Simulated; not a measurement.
A further run on cis-Ni(CN)2(CO)2 (NiC4N2O2).

```yaml
crystal:
  periodic: [false, false, false]
  atoms:
    - {symbol: Ni, position_ang: [-0.082872, -0.082870, 0.000745]}
    - {symbol: C, position_ang: [1.755894, -0.016626, -0.028061]}
    - {symbol: N, position_ang: [2.917187, -0.067307, -0.047153]}
    - {symbol: C, position_ang: [-0.016676, 1.756079, 0.013875]}
    - {symbol: N, position_ang: [-0.067352, 2.917485, 0.023888]}
    - {symbol: C, position_ang: [-1.899584, 0.112091, 0.030598]}
    - {symbol: O, position_ang: [-3.010927, 0.292075, 0.049112]}
    - {symbol: C, position_ang: [0.112153, -1.899745, -0.015940]}
    - {symbol: O, position_ang: [0.292178, -3.011181, -0.027053]}
basis:
  gaussian: {orbitals: "6-31G*"}
hamiltonian: {xc: {name: r2SCAN}, dispersion: d3bj}
output: {forces: true}
```

```sh
$ dft run in.yaml --threads 4 --pin off --events-out ev --progress --plain --max-ram 8704MiB
```

Output, abridged:

```
Warning: the engine holds no damping parameters fitted to this dispersion correction and functional, so the run takes those fitted to r2scan beside the three-body term, which d3bj leaves out (hamiltonian.dispersion, under Limitations)
Functional definition: r2SCAN
  name "r2SCAN"
  cite "Furness, Kaplan, Ning, Perdew & Sun, J. Phys. Chem. Lett. 11, 8208 (2020) doi:10.1021/acs.jpclett.0c02405"
  cite "Furness, Kaplan, Ning, Perdew & Sun, J. Phys. Chem. Lett. 11, 9248 (2020) doi:10.1021/acs.jpclett.0c03077"
  parent r2scan
  parameter k0 = 0.174
  parameter k1 = 0.065
  parameter a1 = 4.9479
  exchange = r2scan_x(k0 = k0, k1 = k1, a1 = a1)
  correlation = r2scan_c
1621 factors; their error is unknown
mean field evaluation 1: about -52240.2705 eV, gradient 8.2e1 eV
mean field evaluation 2: about -51890.1855 eV, gradient 3.6e2 eV
mean field evaluation 4: about -52236.5458 eV, gradient 1.0e2 eV
mean field evaluation 8: about -52253.0144 eV, gradient 1.6e0 eV
mean field evaluation 16: about -52252.9207 eV, gradient 1.1e-2 eV
mean field -52252.92070958 eV, -1920.2594177754 hartree, gradient 2.1e-5 eV, S^2 0.000000; 0 other end points of the search recorded, 0 dependent functions left out
the calculation of the forces begins
reference -52252.92072498 eV, -1920.2594183412 hartree; 41, 41 occupied and 115, 115 virtual orbitals, 1621 factors
Total energy: -52253.00519323 eV, -1920.2625224924 hartree
Atom 0 at    -0.082872    -0.082870     0.000745 Å, force    -0.225383    -0.225447     0.001771 eV/Å
Atom 1 at     1.755894    -0.016626    -0.028061 Å, force    -1.345624     0.061870     0.022166 eV/Å
Atom 2 at     2.917187    -0.067307    -0.047153 Å, force     1.007704    -0.047515    -0.016567 eV/Å
Atom 3 at    -0.016676     1.756079     0.013875 Å, force     0.061869    -1.345909    -0.011622 eV/Å
Atom 4 at    -0.067352     2.917485     0.023888 Å, force    -0.047533     1.007910     0.008711 eV/Å
Atom 5 at    -1.899584     0.112091     0.030598 Å, force     2.545630    -0.538257    -0.043412 eV/Å
Atom 6 at    -3.010927     0.292075     0.049112 Å, force    -1.786717     0.328360     0.030076 eV/Å
Atom 7 at     0.112153    -1.899745    -0.015940 Å, force    -0.538349     2.545724     0.027313 eV/Å
Atom 8 at     0.292178    -3.011181    -0.027053 Å, force     0.328402    -1.786736    -0.018437 eV/Å
Dipole moment:    -1.054984    -1.055116     0.008656 e Å
```

Run time 8 s (4 threads of Arm Neoverse N1 on a shared host).

The 6-31G sets use Cartesian d functions.
